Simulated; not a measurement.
The nuclear charge of neutral radium is varied continuously with 88 electrons held in [Rn] 7s2. Method: Dirac Kohn-Sham, LDA (Slater exchange, Perdew-Wang correlation), spin-unpolarised, spherical densities, point nucleus; computed with a radial shooting solver on a logarithmic mesh with Libxc functionals. By the Hellmann-Feynman theorem dE/dZ = E(electron-nucleus)/Z, the electronic potential at the nucleus.

| Z | E (hartree) | E(electron-nucleus)/Z (hartree) | HOMO | e(HOMO) (eV) | <r> HOMO (bohr) |
|---|---|---|---|---|---|
| 87.8 | -24892.0199 | -725.422 | 7s1/2 | -2.406 | 4.924 |
| 88 | -25037.3861 | -728.241 | 7s1/2 | -3.418 | 4.686 |
| 88.2 | -25183.3166 | -731.066 | 7s1/2 | -4.503 | 4.487 |
| 88.4 | -25329.8128 | -733.897 | 7s1/2 | -5.653 | 4.315 |
| 88.6 | -25476.8759 | -736.735 | 7s1/2 | -6.865 | 4.165 |
| 88.8 | -25624.5074 | -739.581 | 7s1/2 | -8.133 | 4.032 |
| 89 | -25772.7089 | -742.434 | 7s1/2 | -9.456 | 3.912 |

The central difference of E at Z = 88 is -728.242 hartree, to compare with the third column; the second derivative is -14.1 hartree.

Time and hardware: 7 timed runs behind this took 0.21 to 0.23 s of wall time each (median 0.21 s), on one thread (processor not recorded).
